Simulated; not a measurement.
Molecular dynamics, step by step

CH7NO2Si, singlet, PBE-D4/def2-SVP. Settings (timestep in fs, temperature in K; T counts 30 degrees of freedom):

```yaml
hamiltonian: {xc: pbe, dispersion: d4}
md: {n_steps: 30, timestep: 0.5, temperature: 1500, ensemble: nve, seed: 871, initial_velocities: maxwell_boltzmann}
```

Start, the saddle point found with PBE0-D4 in triple zeta (not stationary at another level):

| atom | x (Å) | y (Å) | z (Å) |
| --- | --- | --- | --- |
| H1 | -0.3037 | -1.0811 | -1.4773 |
| O2 | -0.2591 | -1.2516 | -0.2909 |
| C3 | 0.0504 | -0.0975 | 0.1846 |
| Si4 | 0.2200 | 0.0020 | 2.0811 |
| N5 | 0.2304 | 0.9136 | -0.6185 |
| H6 | 0.0321 | 0.4645 | -1.8224 |
| O7 | -0.1951 | -0.4650 | -2.5389 |
| H8 | 1.3130 | -0.9024 | 2.5099 |
| H9 | -1.0632 | -0.4123 | 2.6965 |
| H10 | 0.5390 | 1.4050 | 2.4544 |
| H11 | 0.4782 | 1.7943 | -0.1960 |
| H12 | -1.0421 | -0.3694 | -2.9825 |

```json
{"step": "0", "time (fs)": "0.00", "potential energy less the start (meV)": "0.0", "kinetic energy (meV)": "1938.9", "T (K)": "1500"}
{"step": "2", "time (fs)": "1.00", "potential energy less the start (meV)": "211.4", "kinetic energy (meV)": "1730.4", "T (K)": "1339"}
{"step": "4", "time (fs)": "2.00", "potential energy less the start (meV)": "646.5", "kinetic energy (meV)": "1301.1", "T (K)": "1007"}
{"step": "6", "time (fs)": "3.00", "potential energy less the start (meV)": "964.0", "kinetic energy (meV)": "986.3", "T (K)": "763"}
{"step": "8", "time (fs)": "4.00", "potential energy less the start (meV)": "999.3", "kinetic energy (meV)": "948.9", "T (K)": "734"}
{"step": "10", "time (fs)": "5.00", "potential energy less the start (meV)": "865.9", "kinetic energy (meV)": "1078.7", "T (K)": "835"}
{"step": "12", "time (fs)": "6.00", "potential energy less the start (meV)": "779.6", "kinetic energy (meV)": "1163.6", "T (K)": "900"}
{"step": "14", "time (fs)": "7.00", "potential energy less the start (meV)": "817.3", "kinetic energy (meV)": "1128.8", "T (K)": "873"}
{"step": "16", "time (fs)": "8.00", "potential energy less the start (meV)": "832.2", "kinetic energy (meV)": "1114.9", "T (K)": "863"}
{"step": "18", "time (fs)": "9.00", "potential energy less the start (meV)": "790.3", "kinetic energy (meV)": "1153.1", "T (K)": "892"}
{"step": "20", "time (fs)": "10.00", "potential energy less the start (meV)": "881.5", "kinetic energy (meV)": "1062.7", "T (K)": "822"}
{"step": "22", "time (fs)": "11.00", "potential energy less the start (meV)": "1087.4", "kinetic energy (meV)": "860.1", "T (K)": "665"}
{"step": "24", "time (fs)": "12.00", "potential energy less the start (meV)": "1234.7", "kinetic energy (meV)": "714.1", "T (K)": "552"}
{"step": "26", "time (fs)": "13.00", "potential energy less the start (meV)": "1235.5", "kinetic energy (meV)": "713.5", "T (K)": "552"}
{"step": "28", "time (fs)": "14.00", "potential energy less the start (meV)": "1077.1", "kinetic energy (meV)": "871.2", "T (K)": "674"}
{"step": "30", "time (fs)": "15.00", "potential energy less the start (meV)": "809.1", "kinetic energy (meV)": "1136.6", "T (K)": "879"}
```

Step 22, positions (Å) and forces (eV/Å):

```json
{"atom": "H1", "x": "-0.145", "y": "-1.182", "z": "-1.642", "Fx": "0.433", "Fy": "0.845", "Fz": "-0.067"}
{"atom": "O2", "x": "-0.368", "y": "-1.301", "z": "-0.292", "Fx": "1.295", "Fy": "1.355", "Fz": "0.062"}
{"atom": "C3", "x": "0.039", "y": "-0.150", "z": "0.208", "Fx": "-0.804", "Fy": "0.631", "Fz": "-1.234"}
{"atom": "Si4", "x": "0.270", "y": "0.020", "z": "2.083", "Fx": "-2.509", "Fy": "-0.786", "Fz": "0.528"}
{"atom": "N5", "x": "0.161", "y": "0.962", "z": "-0.560", "Fx": "0.169", "Fy": "0.037", "Fz": "-0.750"}
{"atom": "H6", "x": "0.134", "y": "0.523", "z": "-1.870", "Fx": "0.136", "Fy": "-0.328", "Fz": "0.988"}
{"atom": "O7", "x": "-0.109", "y": "-0.468", "z": "-2.628", "Fx": "1.173", "Fy": "-0.494", "Fz": "1.207"}
{"atom": "H8", "x": "1.374", "y": "-0.832", "z": "2.569", "Fx": "0.121", "Fy": "-0.474", "Fz": "0.239"}
{"atom": "H9", "x": "-1.338", "y": "-0.381", "z": "2.668", "Fx": "2.352", "Fy": "0.573", "Fz": "-0.490"}
{"atom": "H10", "x": "0.678", "y": "1.413", "z": "2.345", "Fx": "-0.086", "Fy": "0.560", "Fz": "0.238"}
{"atom": "H11", "x": "0.347", "y": "1.970", "z": "-0.207", "Fx": "-0.124", "Fy": "-2.334", "Fz": "-0.124"}
{"atom": "H12", "x": "-1.021", "y": "-0.343", "z": "-2.402", "Fx": "-2.156", "Fy": "0.415", "Fz": "-0.596"}
```

Last step (30):

H1  (-0.230, -1.273, -1.801)
O2  (-0.382, -1.292, -0.293)
C3  (0.015, -0.175, 0.224)
Si4  (0.280, 0.025, 2.085)
N5  (0.136, 0.967, -0.577)
H6  (0.141, 0.569, -1.726)
O7  (-0.077, -0.467, -2.645)
H8  (1.346, -0.859, 2.621)
H9  (-1.146, -0.309, 2.665)
H10  (0.674, 1.425, 2.347)
H11  (0.348, 1.872, -0.085)
H12  (-1.042, -0.338, -2.285)
(Å)

The run took about 11 s on 8 CPU threads of an Intel Xeon 6975P-C (shared host).
